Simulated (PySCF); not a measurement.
An unknown gives this computed stick spectrum. The calculation used PySCF 2.14.0, density-fitted response routines, TDDFT CAM-B3LYP/def2-SVPD, vertical, gas phase, core orbitals frozen in the response. Geometries: PBE0-D3(BJ)/def2-SVP, one conformer each. Relativistic effects are left out although some hold elements past zinc.

```tsv
state	ν̃ (cm⁻¹)	f	main configurations (H = HOMO, L = LUMO)
S1	30770	0.0001	H→L (92%)
S2	40510	0.472	H→L+1 (92%)
S3	43520	0.0000	H-3→L (40%), H→L+5 (28%), H-5→L (8%)
S4	44320	0.0000	H→L+5 (35%), H-3→L (33%), H-5→L (9%)
S5	44800	0.0096	H-4→L (70%), H-2→L (27%)
S6	47700	0.0000	H-2→L+1 (81%)
```

Question: Which structure fits?
A. `OB(O)C1=CC=CC=C1`
B. `CC#[N+][GaH2-][O]C(C)C`
C. `C#Cc1cc[c]([GaH2])o1`
D. `O=C1C=CC=CO1`

Answer: C. Its S1, at 3.82 eV, is the lowest among the candidates; the nearest of the others has S1 at 4.61 eV. S1 is HOMO→LUMO (92%). Löwdin shares by element: HOMO carbon 65% or more (atoms not listed hold the other 35%); LUMO gallium 63%, hydrogen 19% or more, carbon 9% or more. At the same level the other candidates give, for their lowest levels:
- `CC#[N+][GaH2-][O]C(C)C`: 6.12 eV (f 0.007); 6.17 eV (f 0.020); 6.34 eV (f 0.005); 6.40 eV (f 0.020); 6.59 eV (f 0.009); T1 5.88 eV; HOMO -8.16, LUMO 0.38 eV
- `OB(O)c1ccccc1`: 5.27 eV (f 0.008); 5.87 eV (f 0.104); 6.81 eV (f 0.012); 6.85 eV (f 0.404 summed over 2 states); 6.89 eV (f 0.717); T1 3.94 eV; HOMO -8.59, LUMO 0.13 eV
- `O=c1cccco1`: 4.61 eV (f 0.138); 5.11 eV (f 0.000); 6.35 eV (f 0.127); 6.56 eV (f 0.001); 6.58 eV (f 0.003); T1 2.89 eV; HOMO -8.35, LUMO -0.83 eV
Triplets come from the Tamm–Dancoff approximation.

Run times: 4 timed runs behind this (TDDFT CAM-B3LYP/def2-SVPD; inputs of 11 to 20 atoms) needed 70 s to 23 min of wall time each, on one thread of Arm Neoverse N1 (where recorded). Some hosts were shared, so the times are rough.
